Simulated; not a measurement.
Calculated with an electronic-structure code (gas phase, PBE0-D4/def2-TZVP geometries, no zero-point term in ΔE). CCSD(T)/CBS is the MP2 limit (def2-TZVPP, def2-QZVPP) plus CCSD(T) − MP2 in def2-TZVPP, frozen cores. This one scheme is used for every species. DFT in def2-TZVPP. B3LYP here is the variant with VWN-RPA as its local correlation; programs differ in this. For Ge outer-core shells are correlated without core-valence functions, which leaves a few kJ/mol of doubt a bond. Scalar relativity is left out up to krypton. Each species was taken in one conformer, which may not be the lowest.

Consider the ligand exchange at the Si–C bond: `F[SiH](Cl)C#[C][GeH3]` + NH₃ → `N[SiH](F)Cl` + `C#[C][GeH3]`.

Problem. Is it downhill or uphill in electronic energy at CCSD(T)/CBS, and by how much? (Estimate.)

Solution. The calculation gave: Downhill: ΔE = -0.33 eV.

Problem. What do these levels give: r2SCANh-D4, ωB97M-V, PBE, BLYP, B3LYP, MP2/def2-TZVPP? (An estimate is asked.)

Solution. The program gave: r2SCANh-D4 -0.33, ωB97M-V -0.38, PBE -0.28, BLYP -0.30, B3LYP -0.34, MP2/def2-TZVPP -0.30 eV.

Largest T1 diagnostic among the species: 0.012.

From PBE to PBE0 (25 % exact exchange), in def2-TZVPP and without D4, ΔE moves by −0.05 eV. Leaving LDA and LC-ωPBE aside and taking each functional with its dispersion term where it has one, the values, not all of them listed here, spread over 0.14 eV, from CAM-B3LYP-D4 to revPBE-D4. LDA lies −0.10 eV from PBE without D4.

Wall-clock times of runs on species here (4 to 10 atoms): revPBE-D4/def2-TZVPP single point (4 runs), 0.56 to 5 s each on 2 threads; PBE0-D4/def2-TZVP vibrational analysis (4 runs), 7.5 s to 2.3 min each on 2 threads, plus one NVIDIA H100 GPU for one of the runs. The processor was AMD EPYC 7R13 (where recorded). Some hosts and some GPUs were shared, so the times are rough. The program was a development build.
